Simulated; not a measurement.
Reactions of `C[Si](O)(F)[SiH3]`.

Program: an electronic-structure code. Geometries: PBE0-D4/def2-TZVP. ΔE: electronic, gas phase. CBS: MP2 limit from def2 TZ/QZ plus the TZ coupled-cluster correction, frozen cores. This one scheme is used for every species. DFT in def2-TZVPP. B3LYP here is the variant with VWN-RPA as its local correlation; programs differ in this. def2 core potentials past Kr. For Ge, Se, Sn, Te, W outer-core shells are correlated without core-valence functions, which leaves a few kJ/mol of doubt a bond. Scalar relativity is left out up to krypton. One conformer a species, not always the lowest.

```
                                                                                                                 reaction  B3LYP-D4 (eV)  CCSD(T)/CBS(def2) (eV)
                       `C[Si](O)(F)[SiH3]` + `[OH][Sn]([F])([F])[SiH3]` → `C[Si](O)(O)[SiH3]` + `[F][Sn]([F])([F])[SiH3]`           0.22                    0.25
                                                    `C[Si](O)(F)[SiH3]` + `C=CC[TeH]` → `C[Si](O)(F)[TeH]` + `C=CC[SiH3]`          -1.02                   -1.05
`C[Si](O)(F)[SiH3]` + `[OH][W]([OH])([Cl])([Cl])([Cl])[Cl]` → `C[Si](O)([SiH3])Cl` + `[OH][W]([OH])([F])([Cl])([Cl])[Cl]`           0.25                    0.32
                                                `C[Si](O)(F)[SiH3]` + `[OH][Sn][Cl]` → `[SiH3][O][Sn][Cl]` + `C[SiH](O)F`          -1.26                   -1.28
                                             `C[Si](O)(F)[SiH3]` + `CO[Si](O)(O)O` → `CO[Si](O)(O)O[SiH3]` + `C[SiH](O)F`          -1.26                   -1.27
                                            `C[Si](O)(F)[SiH3]` + `C=C[Se][GeH3]` → `[SiH3][Se][GeH3]` + `C=C[Si](C)(O)F`          -1.24                   -1.33
                                              `C[Si](O)(F)[SiH3]` + `BN(C)[SiH2]F` → `C[Si](O)(F)F` + `BN(C)[SiH2][SiH3]`          -0.30                   -0.33
                                                                    `C[Si](O)(F)[SiH3]` + H₂S → `C[Si](F)([SiH3])S` + H₂O           0.42                    0.38
                                                         `C[Si](O)(F)[SiH3]` + `CCB(O)O` → `CCB(O)O[SiH3]` + `C[SiH](O)F`          -1.00                   -1.03
                                    `C[Si](O)(F)[SiH3]` + `C[Si](O)([SiH3])S` → `C[Si](F)([SiH3])S` + `C[Si](O)(O)[SiH3]`           0.09                    0.09
```

Largest T1 diagnostic: 0.023, for `[OH][W]([OH])([Cl])([Cl])([Cl])[Cl]`.

Wall-clock times of runs on species here (3 to 15 atoms): PBE0-D4/def2-TZVPP single point (27 runs), 0.2 to 22 s each on 2 to 4 threads, plus one NVIDIA H100 GPU for 6 of the runs; B3LYP-D4/def2-TZVPP single point (27 runs), 0.25 to 37 s each on 2 to 4 threads, plus one NVIDIA H100 GPU for 6 of the runs; CCSD(T)/def2-TZVPP single point (27 runs), 0.3 s to 18 min each on 2 to 4 threads, plus one NVIDIA H100 GPU for 6 of the runs; PBE0-D4/def2-TZVP vibrational analysis (18 runs), 0.8 s to 4.5 min each on 2 to 4 threads, plus one NVIDIA H100 GPU for one of the runs. They ran on various AMD EPYC, Arm Neoverse and Intel Xeon processors (where recorded). Some hosts and some GPUs were shared with other jobs. The program was a development build.
